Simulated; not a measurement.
Reactions of CH₅FO₃Si (`O[Si](O)(O)CF`).

Isolated molecules relaxed with PBE0-D4/def2-TZVP; ΔE leaves out vibrations. CCSD(T)/CBS is the MP2 limit (def2-TZVPP, def2-QZVPP) plus CCSD(T) − MP2 in def2-TZVPP, frozen cores. This one scheme is used for every species. Functionals use def2-TZVPP. No spin–orbit coupling; open shells (•) take unrestricted orbitals. def2 core potentials past Kr. For Te outer-core shells are correlated without core-valence functions, which leaves a few kJ/mol of doubt a bond. Each species was taken in one conformer, which may not be the lowest.

```
                                                                    reaction  PBE0-D4 (eV)
                          `O[Si](O)(O)CF` + `N=CO` → `N=COCF` + `O[SiH](O)O`          0.66
`O[Si](O)(O)CF` + `F[C@H]1S[Si@@H]1F` → `O[Si](O)(F)CF` + `O[Si@H]1S[C@H]1F`         -0.15
                                  `O[Si](O)(O)CF` → `[CH2]F`• + `O[Si](O)O`•          3.90
     `O[Si](O)(O)CF` + `C[O][AlH][NH2]` → `N[Si](O)(O)O` + `C[O][AlH][CH2]F`          0.29
            `O[Si](O)(O)CF` + `OC(F)[SiH3]` → `FCOC(F)[SiH3]` + `O[SiH](O)O`          0.27
                          `O[Si](O)(O)CF` + H₂Te → `O[Si](O)(O)[TeH]` + `CF`         -0.75
             `O[Si](O)(O)CF` + `O[SiH2]SBF` → `O[SiH2]S[Si](O)(O)O` + `FBCF`         -0.17
           `O[Si](O)(O)CF` + `CO[SiH](C)O` → `CO[SiH](C)O[Si](O)(O)O` + `CF`         -1.53
                                  `O[Si](O)(O)CF` + H₂ → `O[SiH](O)CF` + H₂O          1.02
                         `O[Si](O)(O)CF` + `C=CS` → `C=CS[Si](O)(O)O` + `CF`         -0.82
```

Problem. Give the CCSD(T)/CBS values in the same order. (Best estimate.)

Solution. The calculation gave: 0.64, -0.16, 4.12, 0.31, 0.25, -0.74, -0.12, -1.62, 1.05, -0.80 eV.

Largest T1 diagnostic: 0.015, for `[CH2]F`•.

Wall-clock times of runs on species here (2 to 19 atoms): PBE0-D4/def2-TZVPP single point (27 runs), 0.05 to 13 s each on 2 to 6 threads, plus one NVIDIA H100 GPU for 4 of the runs; PBE0-D4/def2-TZVP vibrational analysis (15 runs), 0.15 s to 3.1 min each on 2 to 4 threads. They ran on various AMD EPYC, Arm Neoverse and Intel Xeon processors (where recorded). Some hosts and some GPUs were shared with other jobs. The program was a development build.
